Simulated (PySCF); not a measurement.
Electrostatic solvation of a mixed set.

Computed with PySCF at PBE0/pcSseg-1, non-relativistic, each on one gas-phase PBE0-D3(BJ)/def2-SVP geometry that isn't relaxed in the solvent. The solvent is an IEF-PCM continuum (cavity from Bondi-type radii × 1.2). Only the electrostatic response of the medium enters. Spin–orbit coupling is left out although an atom past zinc is present.

Question: Order them by E(solvent) − E(gas) in chloroform (ε = 4.711), most negative first (kcal/mol).
A. `[F:1][C:2]([F:3])([F:4])[SiH2:5][SH:6]` with C2–Si5–S6–H -62°
B. `[CH3:1][S:2][c:3]1[cH:4][cH:5][cH:6][cH:7][cH:8]1` with C1–S2–C3–C4 0°
C. `[CH2:1]=[CH:2][P@@:3]([CH3:4])(=[Se:5])[CH:6]([CH3:7])[CH3:8]` with C1–C2–P3–C4 -130°, C2–P3–C6–C7 48°
D. `[CH2:1]=[C:2]([CH3:3])[PH:4][CH2:5][CH2:6][CH2:7][CH3:8]` with C1–C2–P4–C5 -116°, C2–P4–C5–C6 -168°, P4–C5–C6–C7 -176°, C5–C6–C7–C8 180°

Answer: C (-5.9), B (-3.5), A (-2.6), D (-2.0).

```csv
SMILES,charge,ΔE (kcal/mol),polarisation term (kcal/mol),HOMO shift (eV),dipole gas (D),dipole solvent (D),atoms
C=C[P@@](C)(=[Se])C(C)C,0,-5.9,-7.1,-0.33,4.72,6.33,21
CSc1ccccc1,0,-3.5,-3.8,-0.06,1.38,1.77,16
FC(F)(F)[SiH2]S,0,-2.6,-2.9,+0.16,1.62,1.88,9
C=C(C)PCCCC,0,-2.0,-2.3,-0.07,1.53,1.97,23
```

The polarisation term is half the interaction of the solute with the induced surface charges.

Time and hardware: 8 timed runs behind this (PBE0/pcSseg-1 NMR shielding; inputs of 9 to 23 atoms) took 20 to 69 s of wall time each (median 37 s), on one thread of various Arm Neoverse and Intel Xeon processors (where recorded). Some hosts were shared with other jobs, which can slow a run.
